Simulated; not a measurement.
System: AlN, charge 0, triplet. AlN (SMILES [Al]=[N], triplet).
B3LYP-D3(BJ)/def2-TZVP minimum from the program:
```xyz
2

Al     0.0000     0.0000    -0.6274
N      0.0000     0.0000     1.1651
```
Charge 0, spin multiplicity 3.

Atomisation energy term by term, kcal/mol (programs: the program). Radicals and triplets start from unrestricted determinants; spin-orbit coupling is neglected. Cores are frozen in correlated methods. Rows without X2C or -DK are non-relativistic. CBS(X,Y): correlation extrapolated as X^-3, Hartree-Fock from the larger set (Q,5: extrapolated as (X+1)exp(-9√X)). A bracket is a step between two methods taken in the basis named. '+ core + X2C': CCSD(T) terms for core correlation (cc-pwCVTZ, 1s frozen past Ne) and scalar relativity (cc-pVTZ-DK). Where a partner has so few electrons that a lower coupled-cluster level is exact, that level stands in. The UHF reference of AlN ([N]=[Al], triplet) is spin-contaminated (<S^2> up to 0.07 over the pure value in the sets run). The determinant of AlN ([N]=[Al], triplet) is a saddle point of the SCF energy; a lower one exists, which strains HF and MP2.

| term | basis | kcal/mol |
|---|---|---|
| Hartree-Fock | CBS(cc-pV(Q+d)Z,cc-pV(5+d)Z) | 14.11 |
| CCSD correlation | CBS(cc-pV(Q+d)Z,cc-pV(5+d)Z) | 39.36 |
| (T) | CBS(cc-pV(Q+d)Z,cc-pV(5+d)Z) | 4.90 |
| CCSDT(Q) - CCSD(T) | cc-pV(Q+d)Z | 1.58 |
| CCSDTQ - CCSDT(Q) | cc-pV(D+d)Z | -0.09 |
| core correlation | cc-pwCVTZ | 0.39 |
| scalar relativity | X2C, cc-pVTZ-DK | -0.14 |
| minus zero-point energy | B3LYP-D3(BJ)/def2-TZVP, harmonic | -1.06 |
| sum: D0 |  | 59.0 |

The step beyond CCSD(T) by other levels: CCSDTQ in cc-pV(D+d)Z 1.54; CCSDT(Q) in cc-pV(D+d)Z 1.64; CCSDT(Q) in cc-pV(T+d)Z 1.55 kcal/mol.
